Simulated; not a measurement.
Species: the nitrogen ion N4+. Configuration: 1s1.5 2s1.5 (fractional occupations, a model configuration).

Method: scalar-relativistic Kohn-Sham, BLYP, spin-polarised, spherical densities, finite nucleus; open shells are filled with parallel spins first; Fermi nuclear charge, rms radius 2.5582 fm; computed with a radial shooting solver on a logarithmic mesh with Libxc functionals.

Energy parts (hartree):
total: -40.97464
kinetic: 40.96136
electron-nucleus: -86.64038
Hartree: 8.56550
exchange-correlation: -3.86113

Orbitals (lengths in bohr, moments of r in powers of bohr):
| orbital | occ. | eigenvalue (hartree) | <1/r> |
|---|---|---|---|
| 1s up | 1 | -19.03730 | 6.821 |
| 1s down | 0.5 | -18.55898 | 6.758 |
| 2s up | 1 | -3.46056 | 1.456 |
| 2s down | 0.5 | -3.34592 | 1.443 |

The highest occupied level is 2s down at -91.047 eV. The spin density at the nucleus is 59.01 e/bohr^3 (1s 54.17, 2s 4.84). Summed over all electrons, <r^2> = 1.900 bohr^2, which gives a Langevin (diamagnetic) susceptibility term of -1.5 x 10^-6 cm^3/mol.

Empty levels of this run are not shown, since the potential may be unsettled where no density lies.

The calculation behind this needed 0.2 s (wall time) on one thread (processor not recorded).
